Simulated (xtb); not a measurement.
C4H6OSe, SMILES C=C1CO[C@H]1[SeH]. All values are semi-empirical tight-binding results from xtb (GFN2-xTB unless named), good for trends rather than for accurate numbers. Coordinates come from a GFN2-xTB optimisation. The structure was generated by enumeration; whether it is a known compound was not checked. The values are those of a single conformer.

Computed properties:
```json
{
  "orbital_gap": "3.34 eV",
  "zero_point_energy": "53.4 kcal/mol",
  "G − E(el) at 298.15 K (modified RRHO)": "33.1 kcal/mol",
  "static polarisability (D4 model)": "76.7 bohr³",
  "solvation energy, GFN2-xTB/ALPB(water)": "-2.6 kcal/mol",
  "solvation energy, GFN2-xTB/ALPB(methanol)": "-6.0 kcal/mol"
}
```
